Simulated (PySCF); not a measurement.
A fit for the $^{29}$Si shielding

GIAO PBE0/pcSseg-1 on GFN2-xTB geometries (PySCF 2.14, gas phase, non-relativistic):

```tsv
SMILES	HOMO–LUMO gap (eV)	σ(Si) (ppm)
C#C[C@](C)(Cl)[SiH2]C	7.24	372.9
C#C[C@](C)([SiH2]C)C(C)=S	4.32	349.0
C#C[C@](C)([SiH2]C)C(C)=O	6.44	369.6
C#C[C@@](C)([SiH2]C)S(=O)(=O)O	7.89	379.1
C#C[C@@](C)([SiH2]C)N(C)C	7.15	373.2
C#C[C@](C)(C=C)[SiH2]C	7.14	371.9
C#C[C@@](C)([SiH2]C)C(=O)O	7.28	366.3
C#C[C@@](C)([SiH2]C)C(=C)C	7.13	379.4
C#CC(C)(C#C)[SiH2]C	7.81	372.1
C#C[C@](C)([SiH2]C)C(F)F	8.29	380.4
C#CC(C)(C)[SiH2]C	8.09	373.9
```

(1) Fit σ(Si) as a line in the HOMO–LUMO gap. How well does it hold?

(2) A further member, `C#C[C@](C)(C#CC)[SiH2]C`, has x = 7.61. What does the line predict, and what does the calculation give?

Results:

(1) σ = 321.0 + 7.1 x, with x in eV; correlation +0.88, rms deviation 3.8 ppm, largest 8.0 ppm at `C#C[C@@](C)([SiH2]C)C(=C)C`. A larger gap weakens the paramagnetic term, which raises σ.

(2) The line gives 375.0 ppm; the calculation 373.7 ppm, a difference of -1.3 ppm, within the usual scatter of the fit.

Cost: 12 timed runs behind this (PBE0/pcSseg-1 NMR shielding; inputs of 16 to 24 atoms) needed 48 s to 2.8 min of wall time each (median 91 s), on one thread of Arm Neoverse N1 or Intel Xeon at 2.5 GHz. The hosts were shared with other jobs.
